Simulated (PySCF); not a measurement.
C4H8GeO.
Geometry (PBE0-D3(BJ)/def2-SVP, Å), atoms numbered from 1 in this order:
```
atom  x, y, z in Å
Ge1    2.2833   -0.4024    0.2637
O2     1.1515   -0.1626   -1.1026
C3    -0.1960    0.0873   -0.9993
C4    -1.0287   -0.5977    0.0371
C5    -2.1538    0.3742    0.0753
C6    -0.7520    0.8663    0.1497
H7     3.6052   -0.7139   -0.4440
H8     2.3851    0.8881    1.0996
H9     1.8256   -1.5815    1.1432
H10   -0.6237    0.2444   -2.0031
H11   -0.7935   -1.4338    0.6941
H12   -2.7440    0.5568   -0.8360
H13   -2.7359    0.4127    1.0015
H14   -0.2501    1.4578    0.9144
```

Computed with PySCF at PBE0/pcSseg-1 and CAM-B3LYP/def2-SVPD, non-relativistic, on one gas-phase PBE0-D3(BJ)/def2-SVP geometry that isn't relaxed in the solvent. The solvent is an IEF-PCM continuum (cavity from Bondi-type radii × 1.2). Only the electrostatic response of the medium enters. Spin–orbit coupling is left out although an atom past zinc is present.

Gas phase at PBE0/pcSseg-1: HOMO -7.17 eV, LUMO 0.44 eV, dipole 1.77 D.

**Question.** What does the continuum do to the energy, the frontier levels and the dipole at PBE0/pcSseg-1 in benzene and chloroform?

**Answer.** 
```
   solvent      ε  E(solvent) − E(gas) (kcal/mol)  polarisation term (kcal/mol)  distortion of the solute (kcal/mol)  HOMO (eV)  LUMO (eV)  dipole (D)
   benzene  2.271                           -1.38                         -1.45                                 0.07      -7.14       0.52        2.01
chloroform  4.711                           -2.25                         -2.47                                 0.22      -7.13       0.55        2.17
```

The polarisation term is half the interaction of the solute with the surface charges that it induces; the rest is the cost of distorting the solute's density. The sum is the electrostatic part of solvation alone. From benzene to chloroform the lowering changes by a factor 1.63, Onsager's factor (ε − 1)/(2ε + 1) by 1.55 and ε itself by 2.1.

**Question.** Which radius a makes the point-dipole formula ΔE = −[(ε − 1)/(2ε + 1)]·μ²/a³ give the value in chloroform, with the gas-phase dipole?

**Answer.** μ = 0.697 au and |ΔE| = 0.00359 Eh give a = 1.93 Å; the farthest nucleus lies 3.70 Å from the centroid of the nuclei, so such a sphere wouldn't even hold the nuclei. The formula assumes a rigid point dipole at the centre of a sphere.

**Question.** Give the dipole vector in the frame of the coordinates (D, pointing from negative to positive charge), gas and chloroform.

**Answer.** Gas (0.16, -0.11, 1.76), solvent (0.17, -0.13, 2.16). Its length changes by +23 % and its direction by less than 1°.

**Question.** Which Hirshfeld charges (PBE0/pcSseg-1) respond most in benzene (means over atoms taken as equivalent)?

**Answer.** 
```csv
atoms,environment,gas (e),solvent (e),change
O2,oxygen bonded to C and Ge,-0.237,-0.245,-0.008
C3,sp3 carbon bound to oxygen,+0.032,+0.028,-0.004
H11/H14,methine hydrogen,+0.052,+0.055,+0.003
H13,methylene hydrogen,+0.051,+0.054,+0.003
H7/H8/H9,Ge–H hydrogen,-0.063,-0.061,+0.002
C5,three-membered-ring carbon,-0.079,-0.080,-0.001
C4/C6,sp3 carbon at a ring junction,-0.076,-0.077,-0.001
Ge1,germanium bonded to O and 3 H,+0.392,+0.393,+0.001
```

**Question.** How do the nuclear quadrupole coupling constants eQVzz/h respond in benzene?

**Answer.** 
| nucleus | Q (barn) | gas (MHz) | solvent (MHz) | η gas | η solvent |
| --- | --- | --- | --- | --- | --- |
| 73Ge at Ge1 | -0.196 | -70.78 | -73.17 | 0.05 | 0.04 |
| 17O at O2 | -0.0256 | -10.70 | -10.65 | 0.58 | 0.57 |

Gas phase at CAM-B3LYP/def2-SVPD: HOMO -8.53 eV, LUMO 0.80 eV, dipole 1.77 D.

**Question.** What does the continuum do to the energy, the frontier levels and the dipole at CAM-B3LYP/def2-SVPD in benzene?

**Answer.** 
```
solvent      ε  E(solvent) − E(gas) (kcal/mol)  polarisation term (kcal/mol)  distortion of the solute (kcal/mol)  HOMO (eV)  LUMO (eV)  dipole (D)
benzene  2.271                           -1.31                         -1.40                                 0.09      -8.48       0.91        2.04
```

**Question.** How does the static polarisability (CAM-B3LYP/def2-SVPD, frozen core, with the continuum's full static response) change?

**Answer.** 
```
 medium  isotropic (au)  principal values (au)  ⟨r²⟩ of the electrons (bohr²)
    gas            76.2       68.0, 69.3, 91.4                         1017.6
benzene            86.5      78.6, 79.4, 101.7                         1017.3
```

The isotropic value in benzene is 1.14 times the gas-phase one; no cavity-field correction is applied. ⟨r²⟩ is taken about the centre of nuclear charge.

Wall time of the runs with 14 atoms in the input: PBE0/pcSseg-1 NMR shielding (3 runs), 18 to 20 s each; TDDFT CAM-B3LYP/def2-SVPD (2 runs), 33 s to 2.3 min each. They ran on one thread of Arm Neoverse V1. Each time covers all that its run computed. The hosts were shared with other jobs, which can slow a run.
